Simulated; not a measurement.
Molecule: C4H12Zr, net charge 0, singlet state. 
Structure (B3LYP-D3(BJ)/def2-TZVP minimum search):
```
Zr
C 1 2.2305
H 2 1.0962 1 111.19
H 2 1.0962 3 107.70 1 122.05
H 2 1.0962 3 107.70 4 115.89
C 1 2.2305 2 109.47 3 120.11
H 6 1.0962 1 111.21 2 -120.83
H 6 1.0962 7 107.70 1 -122.06
H 6 1.0962 7 107.70 8 -115.90
C 1 2.2305 2 109.47 3 -119.89
H 10 1.0962 1 111.21 2 -120.83
H 10 1.0962 11 107.70 1 -122.06
H 10 1.0962 11 107.70 12 -115.90
C 1 2.2305 2 109.47 3 0.11
H 14 1.0962 1 111.21 2 -120.83
H 14 1.0962 15 107.70 1 -122.06
H 14 1.0962 15 107.70 16 -115.90
```
Charge 0, spin multiplicity 1.

Computed values are from the program. Cores are frozen in the correlated levels unless marked. Open shells are spin-unrestricted. No spin-orbit coupling. Frozen are the shells of the preceding noble gas and the d and f shells that filled before the atom's block. Past Kr the def2 sets carry scalar-relativistic core potentials. CBS marks a two-point X^-3 extrapolation of the correlation energy; Hartree-Fock from the larger set. The bracket is a focal-point correction in the basis named.

**Question.** What is the vertical triplet-singlet gap at RI-MP2/CBS(def2-TZVPPD,def2-QZVPPD)+[CCSD(T)-MP2]/def2-TZVPPD?

**Answer.** 4.83 eV.

**Question.** What is the total energy at CCSD(T)/CBS(def2-TZVPPD,def2-QZVPPD)?

**Answer.** -206.0723 Eh.

**Question.** What is the T1 diagnostic at CCSD/def2-QZVPPD?

**Answer.** 0.013.

**Question.** What is the atomisation energy De at CCSD(T)/CBS(def2-TZVPPD,def2-QZVPPD)?

**Answer.** 1509.8 kcal/mol.

**Question.** What is the vertical ionisation energy (to the doublet) at RI-MP2/CBS(def2-TZVPPD,def2-QZVPPD)+[CCSD(T)-MP2]/def2-TZVPPD?

**Answer.** 9.55 eV.
